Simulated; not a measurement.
Reactions of C$_{3}$H$_{10}$AlB, SMILES `CCC[BH][AlH2]`.

Calculated with an electronic-structure code (gas phase, PBE0-D4/def2-TZVP geometries, no zero-point term in ΔE). CBS: MP2 limit from def2 TZ/QZ plus the TZ coupled-cluster correction, frozen cores. This one scheme is used for every species. Functionals use def2-TZVPP. B3LYP here is the variant with VWN-RPA as its local correlation; programs differ in this. def2 core potentials past Kr. For Ge, In outer-core shells are correlated without core-valence functions, which leaves a few kJ/mol of doubt a bond. Scalar relativity is left out up to krypton. One conformer a species, not always the lowest. Close contacts that the SMILES don't draw, and that count in the energies: Cl···B 2.18 Å in `[AlH2][BH]CCl`.

```csv
reaction,B3LYP-D4 (kJ/mol),r2SCAN-D4 (kJ/mol),PBE-D4 (kJ/mol),CCSD(T)/CBS(def2) (kJ/mol)
`CCC[BH][AlH2]` + `CC#CCCCC` → `C[BH][AlH2]` + `CCCC#CCCCC`,-4,-4,-3,-5
`CCC[BH][AlH2]` + `CCCCN` → `CCCCNC` + `CC[BH][AlH2]`,24,26,26,29
`CCC[BH][AlH2]` + `CCl` → `[AlH2][BH]Cl` + `CCCC`,-119,-121,-117,-124
`CCC[BH][AlH2]` + `CCl` → `[AlH2][BH]CCl` + `CCC`,-7,-13,-15,-10
`CCC[BH][AlH2]` + `OCS` → `OC[BH][AlH2]` + `CCCS`,0,1,2,1
`CCC[BH][AlH2]` + `[OH][InH][Cl]` → `CC[O][InH][Cl]` + `C[BH][AlH2]`,34,37,39,41
`CCC[BH][AlH2]` + `CCO` → `CCCOCC` + `[BH2][AlH2]`,70,74,79,72
`CCC[BH][AlH2]` + `[NH2][GeH2][OH]` → `C[NH][GeH2][OH]` + `CC[BH][AlH2]`,30,35,32,36
`CCC[BH][AlH2]` + H₂S → `CCCS` + `[BH2][AlH2]`,51,54,55,50
`CCC[BH][AlH2]` + `CCC(=O)O` → `CCCCC(=O)O` + `C[BH][AlH2]`,-3,-4,-2,-5
```

Largest T1 diagnostic: 0.015, for `[OH][InH][Cl]`.

Wall times of runs on species here (3 to 25 atoms): PBE-D4/def2-TZVPP single point (25 runs), 0.2 to 6.5 s each on 2 to 4 threads, plus one NVIDIA H100 GPU for 5 of the runs; PBE0-D4/def2-TZVP vibrational analysis (17 runs), 2.9 s to 3.8 min each on 2 to 4 threads. They ran on various AMD EPYC, Arm Neoverse and Intel Xeon processors (where recorded). Some hosts and some GPUs were shared with other jobs. The program was a development build.
